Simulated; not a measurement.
W II, 73 electrons, occupied as [Xe] 4f14 5d4 6s1. All-electron calculation, Dirac Kohn-Sham, exchange-only B88, spin-unpolarised, spherical densities, point nucleus; open shells fill j = l - 1/2 first. Program: a radial shooting solver on a logarithmic mesh with Libxc functionals.

Radial electron density D(r) = 4 pi r^2 rho(r):

```
   r/bohr * D(r) (the largest magnitude, 135, reaches the edge; | marks zero)
 0.001729 |      *
 0.002013 |        *
 0.002362 |          *
  0.00275 |             *
 0.003227 |                *
 0.003756 |                   *
 0.004408 |                       *
 0.005132 |                          *
 0.006022 |                              *
 0.007011 |                                  *
 0.008228 |                                      *
 0.009578 |                                        *
  0.01124 |                                          *
  0.01309 |                                          *
  0.01536 |                                         *
  0.01788 |                                       *
  0.02098 |                                      *
  0.02442 |                                     *
  0.02866 |                                      *
  0.03336 |                                         *
  0.03915 |                                              *
  0.04558 |                                                   *
  0.05349 |                                                      *
  0.06227 |                                                     *
  0.07307 |                                                 *
  0.08507 |                                             *
  0.09983 |                                          *
   0.1162 |                                           *
   0.1364 |                                                *
   0.1588 |                                                  *
   0.1863 |                                              *
   0.2169 |                                     *
   0.2545 |                            *
   0.2963 |                         *
   0.3477 |                           *
   0.4048 |                              *
   0.4751 |                            *
   0.5531 |                      *
    0.649 |               *
   0.7556 |          *
   0.8867 |       *
    1.032 |      *
    1.211 |    *
     1.41 |   *
    1.655 | *
    1.927 | *
    2.261 |*
    2.632 |*
    3.089 *
    3.596 *
     4.22 *
    4.912 *
    5.765 *
    6.711 *
    7.875 *
    9.168 *
```

D(r) has 4 maxima, at r = 0.0126, 0.0566, 0.158, 0.418 bohr, and minima at 0.0244, 0.101, 0.296 bohr, inside which lie 2.02, 11.08, 29.96 electrons.

Time and hardware: the calculation behind this needed 0.28 s of wall time on one thread (processor not recorded).
